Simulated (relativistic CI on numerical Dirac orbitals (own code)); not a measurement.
## Forbidden lines of Md⁹³⁺

Method of calculation: Dirac-Coulomb-Breit CI, KLI orbitals optimised for each configuration, QED by a radiative potential, unscaled Slater integrals (own radial code, finite nucleus).

Configuration list (outside the closed core 1s2): 2s²2p⁴, 2s2p⁵, 2p⁶, 2s²2p³3s, 2s²2p³3p, 2s²2p³3d, 2p⁵3s, 2p⁵3p, 2p⁵3d, 2s2p⁴3s, 2s2p⁴3p, 2s2p⁴3d, 2s²2p³4s, 2s²2p³4p, 2s²2p³4d, 2s²2p³4f. Levels of other configurations are missing.

```tsv
λ vac (nm)	Lower	Upper	Type	A (s⁻¹)	gf	Branching (%)
0.05133	2s²2p⁴ ³P2 [1]	2s²2p³3p ³D3 [66]	E2	5.06e+12	1.40e-03	9.8
0.05133	2s²2p⁴ ³P2 [1]	2s²2p³3p ³F4 [64]	E2	9.99e+12	3.55e-03	17.9
0.05133	2s²2p⁴ ³P2 [1]	2s²2p³3p ¹P1 [63]	E2	5.12e+12	6.07e-04	9.6
0.05136	2s²2p⁴ ³P2 [1]	2s²2p³3p ³P2 [61]	E2	3.49e+12	6.90e-04	6.4
0.05136	2s²2p⁴ ³P2 [1]	2s²2p³3p ³P0 [60]	E2	9.82e+12	3.89e-04	17.2
0.05136	2s²2p⁴ ³P2 [1]	2s²2p³3p ⁵P3 [59]	E2	4.78e+12	1.32e-03	8.8
0.05140	2s²2p⁴ ³P2 [1]	2s²2p³4p ³P0 [58]	E2	8.10e+12	3.21e-04	4.7
0.05147	2s²2p⁴ ³P2 [1]	2s²2p³4p ³P1 [56]	E2	3.36e+12	4.01e-04	2.1
0.06747	2s²2p⁴ ³P2 [1]	2s²2p³3d ³F°4 [23]	M2	9.24e+11	5.68e-04	52.0
0.06926	2s²2p⁴ ³P2 [1]	2s²2p³3p ³P0 [18]	E2	1.83e+13	1.32e-03	27.7
0.06959	2s²2p⁴ ³P1 [3]	2s²2p³3p ¹P1 [63]	E2	2.44e+12	5.31e-04	4.6
0.06961	2s²2p⁴ ³P2 [1]	2s²2p³3p ³P1 [16]	E2	7.20e+12	1.57e-03	14.7
0.06961	2s²2p⁴ ³P2 [1]	2s²2p³3p ³D3 [15]	E2	7.19e+12	3.66e-03	14.6
0.06963	2s²2p⁴ ³P1 [3]	2s²2p³3p ³P2 [61]	E2	3.00e+12	1.09e-03	5.5
0.06964	2s²2p⁴ ¹D2 [4]	2s²2p³3p ³F4 [64]	E2	3.57e+12	2.33e-03	6.4
0.06964	2s²2p⁴ ¹D2 [4]	2s²2p³3p ¹P1 [63]	E2	1.14e+12	2.48e-04	2.1
0.06965	2s²2p⁴ ³P1 [3]	2s²2p³3p ⁵P3 [59]	E2	1.96e+12	9.99e-04	3.6
0.06970	2s²2p⁴ ¹D2 [4]	2s²2p³3p ³P0 [60]	E2	3.44e+12	2.50e-04	6.0
0.06970	2s²2p⁴ ¹D2 [4]	2s²2p³3p ⁵P3 [59]	E2	1.59e+12	8.13e-04	3.0
0.06982	2s²2p⁴ ¹S0 [2]	2s²2p³3p ³P2 [17]	E2	3.64e+12	1.33e-03	7.5
0.07678	2s²2p⁴ ¹D2 [4]	2s²2p³3p ³P0 [38]	E2	8.40e+12	7.42e-04	45.4
0.07715	2s²2p⁴ ³P1 [3]	2s²2p³3p ³D1 [37]	E2	4.18e+12	1.12e-03	38.4
0.07719	2s²2p⁴ ³P1 [3]	2s²2p³3p ³P2 [36]	E2	1.72e+12	7.70e-04	9.1
0.07719	2s2p⁵ ³P°2 [5]	2s2p⁴3p ³P°0 [50]	E2	8.37e+12	7.47e-04	2.8
0.07722	2s²2p⁴ ¹D2 [4]	2s²2p³3p ³D1 [37]	E2	4.18e+12	1.12e-03	38.4
0.07726	2s²2p⁴ ¹D2 [4]	2s²2p³3p ³P2 [36]	M1	5.06e+11	2.26e-04	2.7
0.07726	2s²2p⁴ ¹D2 [4]	2s²2p³3p ³P2 [36]	E2	5.65e+12	2.53e-03	29.7
0.07759	2s²2p⁴ ³P2 [1]	2s²2p³3p ³P1 [14]	M1	1.30e+12	3.53e-04	12.9
0.07759	2s²2p⁴ ³P2 [1]	2s²2p³3p ³P1 [14]	E2	8.20e+12	2.22e-03	81.1
0.07759	2s²2p⁴ ³P2 [1]	2s²2p³3p ³D2 [13]	M1	7.83e+11	3.54e-04	5.1
0.07759	2s²2p⁴ ³P2 [1]	2s²2p³3p ³D2 [13]	E2	1.14e+13	5.14e-03	74.0
0.07761	2s²2p⁴ ³P1 [3]	2s²2p³3p ³F3 [35]	E2	1.62e+12	1.02e-03	13.1
0.07766	2s²2p⁴ ³P1 [3]	2s²2p³3p ³F2 [34]	E2	7.19e+12	3.25e-03	70.1
0.07768	2s²2p⁴ ¹D2 [4]	2s²2p³3p ³F3 [35]	E2	9.70e+12	6.14e-03	78.4
0.07769	2s²2p⁴ ³P1 [3]	2s²2p³3p ⁵P1 [33]	M1	1.31e+12	3.56e-04	17.3
0.07769	2s²2p⁴ ³P1 [3]	2s²2p³3p ⁵P1 [33]	E2	1.63e+12	4.42e-04	21.5
0.07773	2s²2p⁴ ¹D2 [4]	2s²2p³3p ³F2 [34]	M1	9.24e+11	4.18e-04	9.0
0.07776	2s²2p⁴ ¹D2 [4]	2s²2p³3p ⁵P1 [33]	E2	1.63e+12	4.44e-04	21.5
0.07808	2s²2p⁴ ¹S0 [2]	2s²2p³3p ³D2 [13]	E2	3.16e+12	1.45e-03	20.5
0.19287	2s²2p⁴ ³P1 [3]	2s²2p⁴ ³P0 [7]	M1	4.25e+12	2.37e-03	59.8
0.19522	2s²2p⁴ ³P2 [1]	2s²2p⁴ ¹D2 [4]	M1	1.03e+12	2.94e-03	93.8
0.19566	2s²2p⁴ ³P2 [1]	2s²2p⁴ ³P1 [3]	M1	1.73e+12	2.98e-03	71.1
0.19592	2s²2p³3p ³D3 [15]	2s²2p³3p ⁵P3 [59]	M1	1.69e+12	6.81e-03	3.1
0.19610	2s²2p³3p ³D2 [13]	2s²2p³3p ³F2 [34]	M1	1.53e+12	4.40e-03	14.9
0.19631	2s²2p³3p ³P1 [14]	2s²2p³3p ⁵P1 [33]	M1	1.72e+12	2.98e-03	22.7
```

Terms are leading LS components. Brackets give the number of a level in order of energy, since labels repeat. The list gives strong lines, with weight on those to low levels, among the lowest 200 of 342 levels, so that lines to higher ones, which can be the strongest, are missing. Levels whose partners in the same complex of configurations lie outside the list can be far off, and so can their lines. Rates are taken at the computed energies, electric ones in the length gauge.

At this charge energies of transitions that change n are usually good to better than 1 %, and those within a shell (Δn = 0) to a few per cent.

LS names give the leading component of a level, which can be under half, so a name can repeat, a term be missing and a line seem to break the LS rules.

The calculation behind this took 0.66 s on one thread (processor not recorded).
